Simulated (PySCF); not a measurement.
Isomers of C3H8O2Si.

All values: PBE0/def2-SVPD (PySCF) at GFN2-xTB geometries, gas phase, one conformer each. Core orbitals are frozen in the response; Δα² is half the sum of the squared differences of the principal polarisabilities.

Question: Rank by polarisability anisotropy Δα, lowest first.
A. `[SiH3:1][O:2][CH:3]1[CH2:4][O:5][CH2:6]1` with Si1–O2–C3–C4 -72°
B. `[CH2:1]1[CH2:2][O:3][SiH2:4][O:5][CH2:6]1` with C6–C1–C2–O3 -60°, C1–C2–O3–Si4 37°, C2–O3–Si4–O5 -12°, O3–Si4–O5–C6 12°
C. `[CH2:1]=[CH:2][O:3][Si@H:4]([CH3:5])[OH:6]` with C1–C2–O3–Si4 -4°, C2–O3–Si4–C5 -66°, O3–Si4–O6–H 169°

Answer: B (1.61 Å³), A (1.99 Å³), C (2.58 Å³).

Question: Rank by HOMO energy, lowest first.
A. `[CH2:1]1[CH2:2][O:3][SiH2:4][O:5][CH2:6]1` with C6–C1–C2–O3 -60°, C1–C2–O3–Si4 37°, C2–O3–Si4–O5 -12°, O3–Si4–O5–C6 12°
B. `[CH2:1]=[CH:2][O:3][Si@H:4]([CH3:5])[OH:6]` with C1–C2–O3–Si4 -4°, C2–O3–Si4–C5 -66°, O3–Si4–O6–H 169°
C. `[SiH3:1][O:2][CH:3]1[CH2:4][O:5][CH2:6]1` with Si1–O2–C3–C4 -72°

Answer: A (-7.75 eV), C (-7.43 eV), B (-6.96 eV).

All values together:

```tsv
SMILES	μ (D)	HOMO (eV)	LUMO (eV)	α (Å³)	Δα (Å³)
C1CO[SiH2]OC1	1.94	-7.75	0.48	9.42	1.61
[SiH3]OC1COC1	1.79	-7.43	-0.02	9.95	1.99
[SiH3]O[C@@H]1CCO1	1.90	-7.77	0.44	9.83	2.05
C=CO[Si@H](C)O	2.01	-6.96	0.23	10.13	2.58
```

Conformers: `[CH2:1]1[CH2:2][O:3][SiH2:4][O:5][CH2:6]1` with C6–C1–C2–O3 -60°, C1–C2–O3–Si4 37°, C2–O3–Si4–O5 -12°, O3–Si4–O5–C6 12°; `[SiH3:1][O:2][CH:3]1[CH2:4][O:5][CH2:6]1` with Si1–O2–C3–C4 -72°; `[SiH3:1][O:2][C@@H:3]1[CH2:4][CH2:5][O:6]1` with Si1–O2–C3–C4 92°; `[CH2:1]=[CH:2][O:3][Si@H:4]([CH3:5])[OH:6]` with C1–C2–O3–Si4 -4°, C2–O3–Si4–C5 -66°, O3–Si4–O6–H 169°.

Run times: 4 timed runs behind this (TDDFT PBE0/def2-SVPD; inputs of 14 atoms) took 17 to 46 s of wall time each, on one thread of various Arm Neoverse and Intel Xeon processors (where recorded). Some hosts were shared with other jobs.
